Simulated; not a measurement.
Results of a calculation; reference values are marked as such.
Hs I, configuration [Rn] 5f14 6d6 7s2. Level of theory: scalar-relativistic Kohn-Sham, LDA (Slater exchange, Perdew-Wang correlation), spin-polarised, spherical densities, finite nucleus; open shells are filled with parallel spins first (spin-orbit coupling, left out, can overturn this in heavy ions); Fermi nuclear charge, rms radius 5.97 fm (estimated from 0.836 A^(1/3) + 0.57 fm) (a radial shooting solver on a logarithmic mesh with Libxc functionals).

Normalised radial functions P(r) = r R(r), r in bohr:

r	6p down	6d down	7p up
0.002478	0.0193	0.0002	0.0045
0.002932	0.0247	0.0003	0.0058
0.003468	0.0315	0.0005	0.0074
0.004102	0.0401	0.0007	0.0094
0.004853	0.0507	0.0011	0.0118
0.00574	0.0636	0.0017	0.0149
0.006736	0.0783	0.0026	0.0183
0.007969	0.0965	0.0039	0.0226
0.009427	0.1173	0.0059	0.0274
0.01115	0.1402	0.0089	0.0328
0.01319	0.1641	0.0132	0.0384
0.0156	0.1870	0.0194	0.0437
0.01846	0.2056	0.0281	0.0480
0.02184	0.2156	0.0399	0.0504
0.02583	0.2116	0.0556	0.0494
0.03056	0.1876	0.0754	0.0438
0.03614	0.1387	0.0991	0.0324
0.04242	0.0671	0.1240	0.0156
0.05018	-0.0305	0.1494	-0.0072
0.05936	-0.1388	0.1688	-0.0325
0.07021	-0.2350	0.1748	-0.0550
0.08306	-0.2889	0.1588	-0.0675
0.09825	-0.2702	0.1137	-0.0630
0.1162	-0.1626	0.0381	-0.0377
0.1375	0.0208	-0.0595	0.0053
0.1626	0.2280	-0.1580	0.0537
0.1924	0.3763	-0.2256	0.0880
0.2258	0.3869	-0.2316	0.0897
0.2671	0.2238	-0.1583	0.0506
0.3159	-0.0774	-0.0120	-0.0204
0.3737	-0.3942	0.1653	-0.0938
0.4421	-0.5695	0.3081	-0.1319
0.523	-0.4925	0.3530	-0.1086
0.6186	-0.1640	0.2683	-0.0259
0.7318	0.3007	0.0694	0.0849
0.8657	0.7347	-0.1904	0.1784
1.024	1.0022	-0.4442	0.2159
1.211	1.0514	-0.6364	0.1799
1.422	0.9268	-0.7355	0.0833
1.682	0.6975	-0.7509	-0.0601
1.989	0.4544	-0.6950	-0.2157
2.353	0.2567	-0.5956	-0.3542
2.784	0.1250	-0.4783	-0.4547
3.293	0.0517	-0.3612	-0.5064
3.895	0.0178	-0.2560	-0.5073
4.608	0.0049	-0.1689	-0.4639
5.451	0.0011	-0.1025	-0.3889
6.448	0.0002	-0.0565	-0.2988
7.567	0.0000	-0.0288	-0.2139
8.951	0.0000	-0.0126	-0.1377
10.59	0.0000	-0.0047	-0.0804
12.53	0.0000	-0.0015	-0.0423
14.82	0.0000	-0.0004	-0.0198
17.53	0.0000	-0.0001	-0.0081

6p down: eigenvalue -46.478 eV, 4 radial nodes at r = 0.0478, 0.135, 0.304, 0.658 bohr, <r> = 1.29 bohr, 90 % of the charge inside 1.85 bohr. 6d down: eigenvalue -4.277 eV, 3 radial nodes at r = 0.124, 0.320, 0.767 bohr, <r> = 2.14 bohr, 90 % of the charge inside 3.40 bohr. 7p up (empty): eigenvalue -1.398 eV, 5 radial nodes at r = 0.0477, 0.135, 0.302, 0.644, 1.57 bohr, <r> = 4.57 bohr, 90 % of the charge inside 7.03 bohr.

Cost: the run behind this took 0.36 s on one thread (processor not recorded).
